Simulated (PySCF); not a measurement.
A ladder of Hamiltonians for Cf⁸⁸⁺ (californium, charge +88)

Occupied: 1s1/2, 2s1/2, 2p1/2, 2p3/2. Hartree-Fock calculated with PySCF 2.14 in an even-tempered Gaussian basis (18 s from 29 bohr⁻², ratio 2.3; 16 p from 35 bohr⁻², ratio 2.3), Gaussian nucleus throughout. NR is non-relativistic, sf-X2C the spin-free one-electron X2C Hamiltonian, X2C adds the bare one-electron spin-orbit term, X2C-SNSO screens it by Boettger's factors, DC is four-component Dirac-Coulomb, and the Gaunt and Breit terms are added at first order (total energies over the DC spinors, levels after relaxing the spinors in that mean field). QED terms are absent. Levels marked empty are virtual spinors of this ion.

```json
{"Hamiltonian": "NR", "E (hartree)": "-18362.3290", "E − E(DC) (hartree)": "2744.8456", "CPU seconds": "0.28"}
{"Hamiltonian": "sf-X2C", "E (hartree)": "-20987.1597", "E − E(DC) (hartree)": "120.0149", "CPU seconds": "0.24"}
{"Hamiltonian": "X2C", "E (hartree)": "-21094.9733", "E − E(DC) (hartree)": "12.2013", "CPU seconds": "0.24"}
{"Hamiltonian": "X2C-SNSO", "E (hartree)": "-21089.8719", "E − E(DC) (hartree)": "17.3027", "CPU seconds": "0.24"}
{"Hamiltonian": "DC", "E (hartree)": "-21107.1746", "E − E(DC) (hartree)": "0.0000", "CPU seconds": "12"}
{"Hamiltonian": "DC+Gaunt", "E (hartree)": "-21070.1770", "E − E(DC) (hartree)": "36.9976", "CPU seconds": "20"}
{"Hamiltonian": "DC+Breit", "E (hartree)": "-21073.2020", "E − E(DC) (hartree)": "33.9726", "CPU seconds": "63"}
```

| level (eV) | NR | sf-X2C | X2C | X2C-SNSO | DC | DC+Gaunt | DC+Breit |
| --- | --- | --- | --- | --- | --- | --- | --- |
| 1s1/2 | -124349.6 | -145516.8 | -145424.1 | -145428.5 | -145673.4 | -145059.8 | -145098.0 |
| 2s1/2 | -28938.9 | -35272.6 | -35249.0 | -35250.1 | -35293.4 | -35218.7 | -35224.7 |
| 2p1/2 | -28424.5 | -30423.4 | -34605.7 | -34487.0 | -34533.6 | -34404.0 | -34414.7 |
| 2p3/2 | -28424.5 | -30423.4 | -29042.7 | -29068.4 | -29092.9 | -29018.5 | -29029.7 |
| 3s1/2 (empty) | -12282.3 | -14306.5 | -14302.2 | -14302.4 | -14312.9 | -14292.5 | -14295.2 |
| 3p1/2 (empty) | -12104.0 | -12931.1 | -14075.6 | -14044.0 | -14056.6 | -14022.9 | -14026.9 |
| 3p3/2 (empty) | -12104.0 | -12931.1 | -12540.2 | -12547.5 | -12552.9 | -12533.2 | -12537.3 |

```tsv
interval (eV)	X2C	X2C-SNSO	DC	DC+Gaunt	DC+Breit
2p3/2 − 2p1/2	5563	5419	5441	5385	5385
3p3/2 − 3p1/2	1535	1496	1504	1490	1490
```

Weight of the small component: 1s1/2 0.148, 2s1/2 0.0361, 2p1/2 0.0362, 2p3/2 0.0301, 3s1/2 0.0143, 3p1/2 0.0143, 3p3/2 0.0126.

Koopmans' value for the highest occupied level at DC+Breit: 29029.7 eV, against an ionisation energy of 29000 ± 300 eV (theoretical estimate listed by NIST; NIST Atomic Spectra Database, ionization energies); the former lacks relaxation, correlation, QED and recoil.

The whole ladder took 99 s of wall time on 1 thread of AMD EPYC 9R45 96-Core Processor (shared host), launched as `OMP_NUM_THREADS=1 python relrun2.py TASK.json OUT` (a driver that calls PySCF for each Hamiltonian).
